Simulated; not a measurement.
Stepwise reaction of `[CH3][GeH]([CH3])[SH]` with hydrogen chloride, as a gas-phase model of exchange steps in deposition or etching. ΔE in kJ/mol; ΔG adds harmonic PBE0-D4 terms to CCSD(T)/CBS, at 1 bar.

Calculated with an electronic-structure code (gas phase, PBE0-D4/def2-TZVP geometries, no zero-point term in ΔE). CCSD(T)/CBS is the MP2 limit (def2-TZVPP, def2-QZVPP) plus CCSD(T) − MP2 in def2-TZVPP, frozen cores. This one scheme is used for every species. Functionals use def2-TZVPP. B3LYP here is the variant with VWN-RPA as its local correlation; programs differ in this. For Ge outer-core shells are correlated without core-valence functions, which leaves a few kJ/mol of doubt a bond. Scalar relativity is left out up to krypton. Each species was taken in one conformer, which may not be the lowest.

```csv
step,reaction,PBE-D4,B3LYP-D4,ωB97M-V,CCSD(T)/CBS,ΔG(400 K)
2,`[CH3][GeH]([SH])[Cl]` + HCl → `[SH][GeH]([Cl])[Cl]` + CH₄,-77.8,-81.5,-77.6,-72.5,-64.1
```

Give the row of step 1, `[CH3][GeH]([CH3])[SH]` + HCl → `[CH3][GeH]([SH])[Cl]` + CH₄. (Estimate.)

Computed: 
| step | reaction | PBE-D4 | B3LYP-D4 | ωB97M-V | CCSD(T)/CBS | ΔG(400 K) |
| --- | --- | --- | --- | --- | --- | --- |
| 1 | `[CH3][GeH]([CH3])[SH]` + HCl → `[CH3][GeH]([SH])[Cl]` + CH₄ | -99.3 | -103.5 | -99.6 | -94.8 | -83.8 |

By hand: ΔE of the 2 steps together at CCSD(T)/CBS.

(-94.8) + (-72.5) = -167.3 kJ/mol, or -83.7 kJ/mol a step.

In ΔE each step is higher than the one before. All are downhill at CCSD(T)/CBS. ΔG lies between -83.8 and -64.1 kJ/mol a step. PBE-D4 differs from CCSD(T)/CBS by -5.3 to -4.5 kJ/mol a step. Only this route is followed, and other bonds may react first. Isolated molecules leave out the surface, adducts and barriers. Largest T1 diagnostic: 0.010.

Wall-clock times of runs on species here (2 to 12 atoms): PBE-D4/def2-TZVPP single point (5 runs), 0.25 to 4.1 s each on 2 to 4 threads; PBE0-D4/def2-TZVP vibrational analysis (5 runs), 1.5 s to 1.7 min each on 2 to 4 threads, plus one NVIDIA H100 GPU for 2 of the runs. They ran on AMD EPYC 7R13 or Intel Xeon 6975P-C (where recorded). Some hosts and some GPUs were shared, so the times are rough. The program was a development build.
